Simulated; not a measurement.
Coulomb parameter of the 5f shell of the fermium ion Fm+ in the model configuration [Rn] 5f11.5 7s1.5, as a second difference U = [E(n + 0.5) + E(n - 0.5) - 2 E(n)] / (0.5)^2 with all orbitals relaxed. "Bare": the charge of the atom changes with n. "Screened": the 7s shell takes up the change at fixed total charge, which measures U(5f,5f) + U(7s,7s) - 2 U(5f,7s). Calculated with a radial shooting solver on a logarithmic mesh with Libxc functionals: Dirac Kohn-Sham, PBE, spin-unpolarised, spherical densities, finite nucleus; open shells are shared between the two j in proportion to 2j + 1; Fermi nuclear charge, rms radius 5.89 fm (estimated from 0.836 A^(1/3) + 0.57 fm).

case,configuration,E - E(n) (eV)
start,[Rn] 5f11.5 7s1.5,0.000
bare +0.5,[Rn] 5f12 7s1.5,-5.615
bare -0.5,[Rn] 5f11 7s1.5,8.958
screened +0.5,[Rn] 5f12 7s1,-1.555
screened -0.5,[Rn] 5f11 7s2,2.649

U(bare) = 13.372 eV, U(screened by 7s) = 4.378 eV.

Cost: 5 timed runs behind this took 0.15 to 0.17 s of wall time each (median 0.16 s), on one thread (processor not recorded).
